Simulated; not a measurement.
Calculated with an electronic-structure code (gas phase, PBE0-D4/def2-TZVP geometries, no zero-point term in ΔE). CCSD(T)/CBS is the MP2 limit (def2-TZVPP, def2-QZVPP) plus CCSD(T) − MP2 in def2-TZVPP, frozen cores. This one scheme is used for every species. DFT in def2-TZVPP. For Se outer-core shells are correlated without core-valence functions, which leaves a few kJ/mol of doubt a bond. Scalar relativity is left out up to krypton. One conformer a species, not always the lowest.

Consider the substitution at a C–Al bond: `[AlH2][CH]1O[SiH2]1` + H₂Se → `[SeH]C1O[SiH2]1` + `[AlH3]`.

| level | ΔE (kcal/mol) |
| --- | --- |
| PBE0 | 11.9 |
| HF/def2-TZVPP | 11.2 |
| HF/def2-QZVPP | 11.3 |
| CCSD/CBS(def2) | 11.8 |

Q: What does CCSD(T)/CBS give? (Best estimate.)

A: The calculation gave: +11.7 kcal/mol. The listed levels differ from it by 0.2, -0.5, -0.4, 0.1 kcal/mol.

Largest T1 diagnostic among the species: 0.014.

CCSD(T)/CBS has its own doubt, a few kJ/mol and more with outer-core shells, so smaller differences from it don't rank the levels.

Wall times of runs on species here (3 to 9 atoms): PBE0-D4/def2-TZVPP single point (4 runs), 0.35 to 3.8 s each; CCSD(T)/def2-TZVPP single point (4 runs), 0.85 to 76 s each. They ran on 2 to 4 threads of various AMD EPYC and Arm Neoverse processors (where recorded). Some hosts were shared, and the program was a development build.
